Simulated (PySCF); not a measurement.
A GIAO shielding run with PySCF 2.14.0 with density-fitted response routines (density fitting, non-relativistic, gas phase) on SMILES FC(F)(F)SC(F)(F)F, C2F6S:

```
$ OMP_NUM_THREADS=2 python probes_run.py task.json out

{"job": {"kind": "nmr", "xc": "PBE0", "basis": "pcSseg-2"}, "charge": 0, "multiplicity": 1}
F     -0.950938     1.167502     0.739996
C     -1.331634     0.365220    -0.245122
F     -2.418624     0.877270    -0.816094
F     -1.650119    -0.806597     0.288623
S     -0.095981     0.229385    -1.573362
C      1.335270    -0.349564    -0.610964
F      1.772598     0.546012     0.263616
F      1.096587    -1.475053     0.049142
F      2.299148    -0.572920    -1.500264
```

Hardware: 2 threads of an Intel Xeon, shared host. The job also computes population analyses, field gradients.

(1) How large is the calculation?

(2) How long does it take, and how much memory does it need?

Answers

(1) 82 electrons, 331 basis functions and 938 auxiliary functions.

(2) 100 s of wall time, with 14 SCF cycles and 5 response iterations; peak memory 2.3 GiB. Times on a shared host scatter by some tens of per cent.
